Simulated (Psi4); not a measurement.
Someone meant to run SCAN/6-31G in Psi4 on C2H3N3, charge +1, doublet, at a GFN2-xTB geometry (a state made from the parent by changing its charge; the spin is typed, not shown lowest).

Here is a job for Psi4.
```
memory 2 MB

molecule mol {
1 2
C 
N  1 1.325056
C  2 1.331248 1 109.768193
N  3 1.320826 2 106.704986 1 -0.000000
N  1 1.302791 2 106.473033 3 -0.000000
H  1 1.074508 5 126.258521 4 -180.000000
H  3 1.075685 4 128.435289 5 -180.000000
H  4 1.018151 3 131.787228 7 -0.000000
}

set basis 6-31g
set reference uks

energy('scan')
print_variables()
```

Output, abridged:

```
Traceback (most recent call last):
  File "psi4", line 357, in <module>
  File "site-packages/psi4/driver/inputparser.py", line 702, in process_input
  File "__init__.py", line 208, in sub
  File "site-packages/psi4/driver/inputparser.py", line 258, in process_memory_command
  File "site-packages/psi4/driver/p4util/util.py", line 215, in set_memory
psi4.driver.p4util.exceptions.ValidationError: set_memory(): Requested 1.91 MiB (2.0 MB); minimum 250 MiB (263 MB). Please, sir, I want some more.
```

Q: Find the mistake and give the fix.

A: The memory is far too small. The program stops before any SCF cycle: `psi4.driver.p4util.exceptions.ValidationError: set_memory(): Requested 1.91 MiB (2.0 MB); minimum 250 MiB (263 MB). Please, sir, I want some more.`. Mend: memory 2 GB.
```diff
-memory 2 MB
+memory 2 GB
```
The mended run converges to -241.68833 Eh.
